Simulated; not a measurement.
`BC(F)OC=O` + `NC(=O)S` → `BNC(=O)S` + `O=COCF`  (ligand exchange at a B–C bond)

Isolated molecules relaxed with PBE0-D4/def2-TZVP; ΔE leaves out vibrations. CCSD(T)/CBS is the MP2 limit (def2-TZVPP, def2-QZVPP) plus CCSD(T) − MP2 in def2-TZVPP, frozen cores. This one scheme is used for every species. Functionals use def2-TZVPP. B3LYP here is the variant with VWN-RPA as its local correlation; programs differ in this. Each species was taken in one conformer, which may not be the lowest.

**Question.** Is it downhill or uphill in electronic energy at CCSD(T)/CBS, and by how much? (An estimate is asked.)

**Answer.** The calculation gave: Downhill: ΔE = -143.8 kJ/mol.

**Question.** What do these levels give: B3LYP-D4, r2SCAN, HF/def2-TZVPP, MP2/def2-TZVPP, SCS-MP2/def2-TZVPP, MP2/CBS(def2)? (Estimate.)

**Answer.** The calculation gave: B3LYP-D4 -141.9, r2SCAN -140.9, HF/def2-TZVPP -142.5, MP2/def2-TZVPP -150.5, SCS-MP2/def2-TZVPP -149.0, MP2/CBS(def2) -146.3 kJ/mol.

Largest T1 diagnostic among the species: 0.016.

In def2-TZVPP, CCSD(T) changes the Hartree–Fock value by −5.3 kJ/mol (the triples alone add −1.8 kJ/mol) and MP2 changes it by −7.9 kJ/mol.

Wall-clock times of runs on species here (7 to 10 atoms): PBE0-D4/def2-TZVPP single point (4 runs), 1.3 to 2.2 s each on 2 to 4 threads; PBE0-D4/def2-TZVP vibrational analysis (2 runs), 62 s to 1.7 min each on 2 threads. They ran on various AMD EPYC, Arm Neoverse and Intel Xeon processors. The hosts were shared with other jobs. The program was a development build.
